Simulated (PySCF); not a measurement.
PySCF was given this input:
```python
from pyscf import gto, scf, dft

mol = gto.M(
    atom='''
C    -0.007850    1.377404   -0.513607
S     0.002549   -0.002333    0.664816
C     0.003874   -1.373765   -0.523307
H    -0.009534    2.291986    0.069400
H     0.883687    1.332437   -1.133295
H    -0.903678    1.324796   -1.126468
H     0.010004   -2.292417    0.053236
H    -0.892387   -1.324474   -1.135809
H     0.894977   -1.316832   -1.142635
''',
    basis='3-21g',
    charge=0,
    spin=0,
    verbose=4,
)

mf = dft.RKS(mol)
mf.xc = 'b3lyp'
mf.kernel()
```

Problem. What does this run give for the nuclear repulsion energy, Mulliken (on the basis functions themselves) charges in atom order, number of basis functions, HOMO-LUMO gap, total energy?

Solution. 
| Quantity | Value |
|---|---|
| nuclear repulsion energy | 110.9206 Eh |
| Mulliken (on the basis functions themselves) charges in atom order | C1 -0.84, S2 0.31, C3 -0.84, H4 0.24, H5 0.22, H6 0.22, H7 0.24, H8 0.22, H9 0.22 |
| number of basis functions | 43 |
| HOMO-LUMO gap | 7.66 eV |
| total energy | -475.6171 Eh |
